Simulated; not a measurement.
The numbers below are computed, except where a source is named.
Pr, 59 electrons, occupied as [Kr] 4d10 4f3 5s1.75 5p6 6s2 6p0.25 (fractional occupations, a model configuration). Level of theory: Dirac Kohn-Sham, revPBE, spin-unpolarised, spherical densities, finite nucleus; open shells are shared between the two j in proportion to 2j + 1; Fermi nuclear charge, rms radius 4.8919 fm (a radial shooting solver on a logarithmic mesh with Libxc functionals).

Spin-orbit splittings of the eigenvalues, e(l+1/2) - e(l-1/2), with zeta = 2 splitting/(2l+1) and mean radii in bohr:

| shell | occ. | splitting (eV) | zeta (eV) | <r> j=l-1/2 | <r> j=l+1/2 |
|---|---|---|---|---|---|
| 2p | 6 | 482.2 | 321.5 | 0.08605 | 0.09236 |
| 3p | 6 | 95.55 | 63.70 | 0.2617 | 0.2740 |
| 3d | 10 | 20.59 | 8.238 | 0.2452 | 0.2490 |
| 4p | 6 | 20.54 | 13.69 | 0.6403 | 0.6681 |
| 4d | 10 | 3.604 | 1.442 | 0.7215 | 0.7315 |
| 4f | 3 | 0.3468 | 0.09909 | 1.154 | 1.175 |
| 5p | 6 | 2.821 | 1.881 | 1.695 | 1.781 |
| 5d | 0 | 0.1845 | 0.07379 | 3.059 | 3.145 |
| 6p | 0.25 | 0.1779 | 0.1186 | 5.772 | 6.077 |

The calculation behind this took 0.27 s of wall time on one thread (processor not recorded).
